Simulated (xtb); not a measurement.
xtb input (GFN2-xTB):

```bash
xtb mol.xyz --gfn 2 --ohess tight --chrg -1 --uhf 0
```
mol.xyz:
```
3

C     -0.25512052     0.27724128    -0.21730611
S      1.36812288     0.02588446     0.03984414
H     -1.04096697    -0.29427267     0.22843758
```

Output:

```
           -------------------------------------------------
          |                Calculation Setup                |
           -------------------------------------------------

           -------------------------------------------------
          |                 G F N 2 - x T B                 |
           -------------------------------------------------

        Reference                      10.1021/acs.jctc.8b01176
      * Hamiltonian:
        H0-scaling (s, p, d)           1.850000    2.230000    2.230000
        zeta-weighting                 0.500000
      * Dispersion:
        s8                             2.700000
        a1                             0.520000
        a2                             5.000000
        s9                             5.000000
      * Repulsion:
        kExp                           1.500000    1.000000
        rExp                           1.000000
      * Coulomb:
        alpha                          2.000000
        third order                    shell-resolved
        anisotropic                    true
        a3                             3.000000
        a5                             4.000000
        cn-shift                       1.200000
        cn-exp                         4.000000
        max-rad                        5.000000

          ...................................................
          :                      SETUP                      :
          :.................................................:
          :  # basis functions                  15          :
          :  # atomic orbitals                  14          :
          :  # shells                            6          :
          :  # electrons                        12          :
          :  max. iterations                   250          :
          :  Hamiltonian                  GFN2-xTB          :
          :  restarted?                      false          :
          :  GBSA solvation                  false          :
          :  PC potential                    false          :
          :  electronic temp.          300.0000000     K    :
          :  accuracy                    1.0000000          :
          :  -> integral cutoff          0.2500000E+02      :
          :  -> integral neglect         0.1000000E-07      :
          :  -> SCF convergence          0.1000000E-05 Eh   :
          :  -> wf. convergence          0.1000000E-03 e    :
          :  Broyden damping             0.4000000          :
          :  net charge                         -1          :
          :  unpaired electrons                  0          :
          ...................................................

 iter      E             dE          RMSdq      gap      omega  full diag
   1     -5.9285418 -0.592854E+01  0.105E+01    1.18       0.0  T
   2     -5.9616490 -0.331072E-01  0.600E+00    0.74       1.0  T
   3     -5.9995309 -0.378819E-01  0.486E+00    0.99       1.0  T
   4     -6.0200100 -0.204790E-01  0.118E+00    0.81       1.0  T
   5     -6.0199151  0.948842E-04  0.574E-01    0.82       1.0  T
   6     -6.0203171 -0.402011E-03  0.144E-01    0.80       1.0  T
[...]
     1   6 C    2.859 --     2 S    1.889     3 H    0.969
     2  16 S    1.905 --     1 C    1.889
     3   1 H    0.985 --     1 C    0.969
 ---------------------------------------------------------------------------

Topologies differ in total number of bonds
Writing topology from bond orders to xtbtopo.mol
Molecule has the following symmetry elements: (sigma)
It seems to be the Cs point group

molecular dipole:
                 x           y           z       tot (Debye)
 q only:       -1.434      -0.012      -0.070
   full:       -1.637      -0.361       0.211       4.294
molecular quadrupole (traceless):
                xx          xy          yy          xz          yz          zz
 q only:       -4.621      -0.024       2.282      -0.277       0.171       2.339
  q+dip:       -5.677       0.618       2.746      -0.876       0.509       2.930
   full:       -5.715       0.627       2.546      -0.920       1.630       3.169

           -------------------------------------------------
          |                Geometry Summary                 |
           -------------------------------------------------

      molecular mass/u    :       45.0834641
   center of mass at/Å    :        0.8317515       0.0780866      -0.0197522
  moments of inertia/u·Å² :        0.1070776E+01   0.2692402E+02   0.2799479E+02
rotational constants/cm⁻¹ :        0.1574338E+02   0.6261187E+00   0.6021703E+00

           -------------------------------------------------
          |               Frequency Printout                |
           -------------------------------------------------
 projected vibrational frequencies (cm⁻¹)
eigval :       -0.00    -0.00    -0.00     0.00     0.00     0.00
eigval :      956.13  1189.97  2338.49
 reduced masses (amu)
   1: 12.41   2: 27.94   3: 29.89   4: 14.44   5: 24.71   6:  3.92   7: 17.56   8:  2.55
   9:  1.82
 IR intensities (km·mol⁻¹)
   1: 15.28   2: 15.87   3:  9.03   4: 26.56   5: 17.17   6:  2.11   7:  4.37   8:  3.57
   9:631.64
 Raman intensities (Ä⁴*amu⁻¹)
   1:  0.00   2:  0.00   3:  0.00   4:  0.00   5:  0.00   6:  0.00   7:  0.00   8:  0.00
   9:  0.00
 output can be read by thermo (or use thermo option).
 writing <g98.out> molden fake output.
 recommended (thermochemical) frequency scaling factor: 1.0
           -------------------------------------------------
          |             Thermodynamic Functions             |
           -------------------------------------------------

cs  symmetry found (for desy threshold:  0.10E+00) used in thermo

          ...................................................
          :                      SETUP                      :
          :.................................................:
          :  # frequencies                           3      :
          :  # imaginary freq.                       0      :
          :  linear?                             false      :
          :  only rotor calc.                    false      :
          :  symmetry                               cs      :
          :  rotational number                       1      :
          :  scaling factor                  1.0000000      :
          :  rotor cutoff                   50.0000000 cm⁻¹ :
          :  imag. cutoff                  -20.0000000 cm⁻¹ :
          :.................................................:

    mode    ω/cm⁻¹     T·S(HO)/kcal·mol⁻¹    T·S(FR)/kcal·mol⁻¹   T·S(vib)
   ------------------------------------------------------------------------
   ------------------------------------------------------------------------

   temp. (K)  partition function   enthalpy   heat capacity  entropy
                                   cal/mol     cal/K/mol   cal/K/mol   J/K/mol
 298.15  VIB   1.01                   38.400      0.642      0.155
         ROT  0.217E+04              888.752      2.981     18.248
         INT  0.220E+04              927.152      3.623     18.403
         TR   0.293E+27             1481.254      4.968     37.326
         TOT                        2408.4059     8.5915    55.7296   233.1725

       T/K    H(0)-H(T)+PV         H(T)/Eh          T*S/Eh         G(T)/Eh
   ------------------------------------------------------------------------
    298.15    0.383804E-02    0.140547E-01    0.264789E-01   -0.124242E-01
   ------------------------------------------------------------------------

         :::::::::::::::::::::::::::::::::::::::::::::::::::::
         ::                  THERMODYNAMIC                  ::
Note: The following floating-point exceptions are signalling: IEEE_DENORMAL
normal termination of xtb
         :::::::::::::::::::::::::::::::::::::::::::::::::::::
         :: total free energy          -6.002833426311 Eh   ::
         ::.................................................::
         :: total energy               -5.990409205630 Eh   ::
         :: zero point energy           0.010216656216 Eh   ::
         :: G(RRHO) w/o ZPVE           -0.022640876897 Eh   ::
         :: G(RRHO) contrib.           -0.012424220681 Eh   ::
         :::::::::::::::::::::::::::::::::::::::::::::::::::::

optimized geometry written to: xtbopt.xyz

           -------------------------------------------------
          | TOTAL ENERGY               -5.990409205630 Eh   |
          | TOTAL ENTHALPY             -5.976354510320 Eh   |
          | TOTAL FREE ENERGY          -6.002833426311 Eh   |
          | GRADIENT NORM               0.000254465728 Eh/α |
          | HOMO-LUMO GAP               1.160949961402 eV   |
           -------------------------------------------------

------------------------------------------------------------------------
------------------------------------------------------------------------
 total:
 SCF:
 ANC optimizer:
 analytical hessian:
```

It need not be the lowest isomer of its formula. Whether it binds its extra electron was not tested at this geometry.
